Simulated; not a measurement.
Reactions of CH₇AlBFSi (`[BH2][Al]([CH3])[SiH2]F`).

Program: an electronic-structure code. Geometries: PBE0-D4/def2-TZVP. ΔE: electronic, gas phase. CCSD(T)/CBS adds triple-zeta CCSD(T) − MP2 to the extrapolated MP2 energy (def2 sets, frozen cores). This one scheme is used for every species. Functionals use def2-TZVPP. B3LYP here is the variant with VWN-RPA as its local correlation; programs differ in this. For Ge outer-core shells are correlated without core-valence functions, which leaves a few kJ/mol of doubt a bond. Scalar relativity is left out up to krypton. Each species was taken in one conformer, which may not be the lowest.

| reaction | MP2/CBS(def2) (kJ/mol) | r2SCAN-D4 (kJ/mol) | B3LYP-D4 (kJ/mol) | CCSD(T)/CBS(def2) (kJ/mol) |
| --- | --- | --- | --- | --- |
| `[BH2][Al]([CH3])[SiH2]F` + H₂ → `[CH3][AlH][SiH2]F` + BH₃ | -43 | -33 | -41 | -40 |
| `[BH2][Al]([CH3])[SiH2]F` + H–F → `[CH3][Al]([F])[SiH2]F` + BH₃ | -226 | -217 | -221 | -216 |
| `[BH2][Al]([CH3])[SiH2]F` + `NCN` → `NC[SiH2]F` + `[BH2][Al]([CH3])[NH2]` | -166 | -145 | -146 | -153 |
| `[BH2][Al]([CH3])[SiH2]F` + `C[CH2][AlH][CH3]` → `[CH3][AlH][CH2][SiH2]F` + `[BH2][Al]([CH3])[CH3]` | -100 | -88 | -81 | -89 |
| `[BH2][Al]([CH3])[SiH2]F` + `[NH2][GeH]([F])[Cl]` → `[BH2][Al]([CH3])[NH2]` + `F[SiH2][GeH]([F])[Cl]` | -82 | -77 | -82 | -77 |
| `[BH2][Al]([CH3])[SiH2]F` + `NB[SiH2]Cl` → `B[SiH](Cl)BN` + `[CH3][AlH][SiH2]F` | -22 | -22 | -21 | -19 |
| `[BH2][Al]([CH3])[SiH2]F` + `CO[SiH3]` → `[BH2][Al]([CH3])[CH3]` + `F[SiH2]O[SiH3]` | -249 | -225 | -222 | -233 |
| `[BH2][Al]([CH3])[SiH2]F` + `CC` → `[BH2][Al]([CH3])[CH2]C` + `F[SiH3]` | 4 | 20 | 18 | 13 |
| `[BH2][Al]([CH3])[SiH2]F` + `N=C=N` → `BN=C=N` + `[CH3][AlH][SiH2]F` | -152 | -148 | -152 | -141 |
| `[BH2][Al]([CH3])[SiH2]F` + `CN[SiH2]Cl` → `CN([SiH2]F)[SiH2]Cl` + `[BH2][AlH][CH3]` | -88 | -70 | -73 | -78 |

Largest T1 diagnostic: 0.017, for `N=C=N`.

Wall-clock times of runs on species here (2 to 15 atoms): PBE0-D4/def2-TZVPP single point (26 runs), 0.05 to 7 s each on 2 to 4 threads, plus one NVIDIA H100 GPU for one of the runs; PBE0-D4/def2-TZVP vibrational analysis (21 runs), 0.15 s to 5.3 min each on 2 to 4 threads. They ran on various AMD EPYC, Arm Neoverse and Intel Xeon processors (where recorded). Some hosts and some GPUs were shared, so the times are rough. The program was a development build.
